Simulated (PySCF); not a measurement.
One of the candidates below gave these computed data.

All candidates are C6H11PS.

- NMR, other nuclei: isotropic shieldings of nuclei other than C and H, by class: 278 (1 P), 551 (1 S) ppm [GIAO PBE0/pcSseg-1]
- Rotational structure: rotational constants A, B, C: 3.675, 0.527, 0.507 GHz [GFN2-xTB]
- Dipole: 2.83 D [PBE0/pcSseg-1]
- 13C NMR: chemical shifts (computed TMS as zero) by class: 263.8 (1 C), 124.3 (1 C), 37.7 (1 C), 24.5 (2 C), 20.3 (1 C) ppm [GIAO PBE0/pcSseg-1]
- 1H NMR: chemical shifts (computed TMS as zero) by class: 3.06 (2 H), 2.16 (3 H), 1.93 (6 H) ppm [GIAO PBE0/pcSseg-1]

Electronic properties: PySCF, gas phase, density fitting. Levels stand in brackets. Isolated species at its GFN2-xTB geometry (one conformer only). Each NMR value is the plain mean over a class of atoms that symmetry, rotation or inversion makes alike.

Question: Which candidate is it?
A. `CC[C@@H](C)P1(=S)C=C1`
B. `CSCP=C=C(C)C`
C. `C=C[C@@H]1[C@@H](C)C[P@H]1=S`
D. `CC1=C[P@@](C)(=S)CC1`

Answer: B. It is `CSCP=C=C(C)C`. Numbering: `[CH3:1][S:2][CH2:3][P:4]=[C:5]=[C:6]([CH3:7])[CH3:8]`. 6 carbons fall into 5 classes; from least to most shielded: central carbon of cumulated double bonds [C5] (263.8 ppm), outer carbon of cumulated double bonds [C6] (124.3 ppm), sp3 carbon bound to sulfur [C3] (37.7 ppm), methyl carbon [C7/C8] (24.5 ppm, 2 C), S-methyl carbon [C1] (20.3 ppm). Hydrogen classes from least to most shielded: 2 H on an sp3 carbon bound to sulfur, C3 (3.06 ppm), 3 H on an S-methyl carbon, C1 (2.16 ppm, a mean of values up to 0.8 ppm apart in this geometry), 6 H on 2 methyl carbons, C7/C8 (1.93 ppm). The other shieldings belong to: 278 ppm, phosphorus bonded to 2 C [P4]; 551 ppm, sulfide sulfur [S2]. The optimised geometry has point group C1 and is an asymmetric top.

The others, at the same levels:
- `C=C[C@@H]1[C@@H](C)C[P@H]1=S` fails: it has 6 carbon classes against 5; its computed 13C shifts are 143.1 (1 C), 125.5 (1 C), 71.5 (1 C), 45.8 (1 C), 32.4 (1 C), 24.0 (1 C) ppm, 1H shifts are 6.97 (1 H), 5.91 (1 H), 5.53 (1 H), 5.39 (1 H), 2.66 (1 H), 2.59 (1 H), 1.85 (1 H), 1.80 (1 H), 1.24 (3 H) ppm and rotational constant A is 1.779 GHz (against 3.675 GHz).
- `CC[C@@H](C)P1(=S)C=C1` fails: it has 6 carbon classes against 5; its computed 13C shifts are 170.6 (1 C), 167.2 (1 C), 58.7 (1 C), 29.0 (1 C), 18.0 (1 C), 17.8 (1 C) ppm, 1H shifts are 9.51 (1 H), 9.48 (1 H), 2.06 (1 H), 1.50 (3 H), 1.44 (1 H), 1.36 (3 H), 1.28 (1 H) ppm and rotational constant A is 1.626 GHz (against 3.675 GHz).
- `CC1=C[P@@](C)(=S)CC1` fails: it has 6 carbon classes against 5; its computed 13C shifts are 163.7 (1 C), 133.7 (1 C), 40.6 (1 C), 38.1 (1 C), 26.7 (1 C), 23.4 (1 C) ppm, 1H shifts are 5.83 (1 H), 2.45 (1 H), 2.38 (1 H), 2.16 (1 H), 2.08 (1 H), 1.95 (3 H), 1.63 (3 H) ppm and rotational constant A is 2.565 GHz (against 3.675 GHz).

Each candidate is one conformer, not necessarily the lowest. The conformers computed, where there is a choice (atom-mapped SMILES and torsion angles):
- `[CH3:1][S:2][CH2:3][P:4]=[C:5]=[C:6]([CH3:7])[CH3:8]`: C1–S2–C3–P4 65°, S2–C3–P4–C5 173°
- `[CH2:1]=[CH:2][C@@H:3]1[C@@H:4]([CH3:5])[CH2:6][P@H:7]1=[S:8]`: C1–C2–C3–C4 -139°
- `[CH3:1][CH2:2][C@@H:3]([CH3:4])[P:5]1(=[S:6])[CH:7]=[CH:8]1`: C1–C2–C3–C4 -178°, C2–C3–P5–S6 -53°

The conformers of `CC1=C[P@@](C)(=S)CC1` aren't listed.

Cost: 4 timed runs behind this (PBE0/pcSseg-1 NMR shielding; inputs of 19 atoms) took 46 s to 1.8 min of wall time each, on one thread of Arm Neoverse N1 (where recorded). Some hosts were shared with other jobs.
